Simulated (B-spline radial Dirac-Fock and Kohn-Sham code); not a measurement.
## Core and valence levels of Cm

System: the Cm atom, configuration [Rn] 5f9 6d1 (not the ground configuration); nuclear rms radius 5.8153 fm (A = 247).

Level of theory: Dirac-Fock energy differences between relaxed states, corrected for Breit and QED terms; a B-spline atomic structure program. No correlation. Energies are counted from the vacuum level.

All terms are in eV, carry their sign (relaxation lowers the binding energy) and add up to the binding energy; ⟨r⟩ is the mean radius of the orbital in the initial state.

| subshell | −ε (Koopmans) | relaxation | Breit | self-energy | vacuum polarisation | binding energy | ⟨r⟩ (bohr) |
| --- | --- | --- | --- | --- | --- | --- | --- |
| K (1s) | 129197.0 | -114.22 | -557.43 | -406.80 | 108.31 | 128226.9 | 0.013 |
| L1 (2s) | 24720.9 | -70.86 | -70.77 | -68.54 | 17.72 | 24528.4 | 0.053 |
| L2 (2p1/2) | 23848.1 | -76.96 | -117.19 | -7.51 | 2.44 | 23648.8 | 0.043 |
| L3 (2p3/2) | 19103.6 | -70.04 | -60.39 | -6.39 | -0.51 | 18966.3 | 0.053 |
| M1 (3s) | 6410.7 | -43.12 | -14.29 | -16.14 | 4.18 | 6341.3 | 0.138 |
| M2 (3p1/2) | 6013.2 | -44.83 | -24.03 | -2.22 | 0.64 | 5942.7 | 0.129 |
| M3 (3p3/2) | 4897.2 | -40.97 | -11.56 | -1.75 | -0.15 | 4842.7 | 0.148 |
| M4 (3d3/2) | 4277.5 | -44.85 | -10.44 | 0.95 | -0.18 | 4223.0 | 0.128 |
| M5 (3d5/2) | 4058.3 | -43.61 | -6.92 | 0.40 | -0.16 | 4008.0 | 0.134 |
| N1 (4s) | 1717.6 | -23.49 | -3.39 | -4.38 | 1.14 | 1687.5 | 0.298 |
| N2 (4p1/2) | 1534.7 | -23.70 | -5.80 | -0.54 | 0.17 | 1504.9 | 0.296 |
| N3 (4p3/2) | 1233.9 | -21.64 | -2.40 | -0.42 | -0.05 | 1209.4 | 0.332 |
| N4 (4d3/2) | 944.0 | -22.01 | -1.84 | 0.27 | -0.05 | 920.4 | 0.328 |
| N5 (4d5/2) | 889.1 | -21.41 | -0.98 | 0.13 | -0.05 | 866.8 | 0.338 |
| N6 (4f5/2) | 506.8 | -22.47 | -0.14 | 0.24 | -0.04 | 484.4 | 0.324 |
| N7 (4f7/2) | 492.1 | -22.12 | 0.25 | 0.19 | -0.04 | 470.4 | 0.330 |
| O1 (5s) | 399.9 | -12.67 | -0.81 | -1.13 | 0.30 | 385.6 | 0.619 |
| O2 (5p1/2) | 324.5 | -12.28 | -1.32 | -0.12 | 0.04 | 310.8 | 0.641 |
| O3 (5p3/2) | 250.2 | -11.00 | -0.47 | -0.09 | -0.01 | 238.7 | 0.717 |
| O4 (5d3/2) | 137.0 | -9.95 | -0.26 | 0.06 | -0.01 | 126.8 | 0.797 |
| O5 (5d5/2) | 125.5 | -9.50 | -0.09 | 0.03 | -0.01 | 115.9 | 0.825 |
| O6,7 (5f) | 5.83 | -5.79 | 0.06 | 0.02 | 0.00 | 0.12 | 1.400 |
| P1 (6s) | 60.22 | -5.09 | -0.16 | -0.23 | 0.06 | 54.79 | 1.399 |
| P2 (6p1/2) | 36.47 | -4.47 | -0.21 | -0.03 | 0.01 | 31.77 | 1.557 |
| P3 (6p3/2) | 24.37 | -3.60 | -0.06 | -0.01 | 0.00 | 20.68 | 1.835 |
| P4,5 (6d) | 1.78 | -0.02 | 0.00 | 0.00 | 0.00 | 1.77 | 7.509 |

For the deepest level, K (1s), the Breit terms make up -0.435 % of the binding energy, QED -0.233 % and orbital relaxation -0.089 %.

Spin-orbit splittings: 2p 4682.5 eV, 3p 1100.0 eV, 3d 215.0 eV, 4p 295.4 eV, 4d 53.54 eV, 4f 13.98 eV, 5p 72.11 eV, 5d 10.87 eV.

Values without a named source are computed, but for edge energies of neutral atoms, which are taken from tables.
